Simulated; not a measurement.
Q: U, 92 electrons, occupied as [Rn] 5f3 7s2 7p1 (not the ground configuration). Calculated with a radial shooting solver on a logarithmic mesh with Libxc functionals: scalar-relativistic Kohn-Sham, PBEsol, spin-polarised, spherical densities, point nucleus; open shells are filled with parallel spins first (spin-orbit coupling, left out, can overturn this in heavy ions). Some entries of the table are withheld. Estimate them.

orbital,occ.,eigenvalue (eV),<r> (bohr)
1s up,1,-116075.7,0.01364
1s down,1,-116075.7,0.01364
2s up,1,-21705.23,0.05728
2s down,1,-21705.22,0.05728
2p up,3,-18022.14,0.05341
2p down,3,-18022.13,0.05341
3s up,1,-5481.747,0.1478
3s down,1,-5481.491,0.1478
3p up,3,-4459.977,0.1521
3p down,3,-4459.711,0.1521
3d up,5,-3576.420,0.1384
3d down,5,-3576.211,0.1384
4s up,1,-1398.250,0.3202
4s down,1,-1398.069,0.3202
4p up,3,-1064.650,0.3451
4p down,3,-1064.494,0.3451
4d up,5,-729.9550,0.3581
4d down,5,-729.7853,0.3581
4f up,7,-375.1285,0.3547
4f down,7,-374.8704,0.3546
5s up,1,-312.8984,0.6672
5s down,1,-312.0215,0.6663
5p up,3,-209.9233,0.7520
5p down,3,-208.7497,0.7507
5d up,5,-101.9138,0.8846
5d down,5,-100.4063,0.8826
6s up,1,-51.0746,1.466
6s down,1,-49.3756,1.472
6p up,3,-26.1467,1.801
6p down,3,-24.8033,1.818
5f up,3,-6.3714,(1)
7s up,1,-5.7465,3.874
7s down,1,-5.1115,3.886
5f down,0,-4.7685,(2)
7p up,1,(3),5.407
7p down,0,(4),5.542

A: 
(1) 5f up <r> (bohr): 1.454
(2) 5f down <r> (bohr): 1.488
(3) 7p up eigenvalue (eV): -2.1787
(4) 7p down eigenvalue (eV): -1.5634

The calculation behind this needed 0.38 s on one thread (processor not recorded).
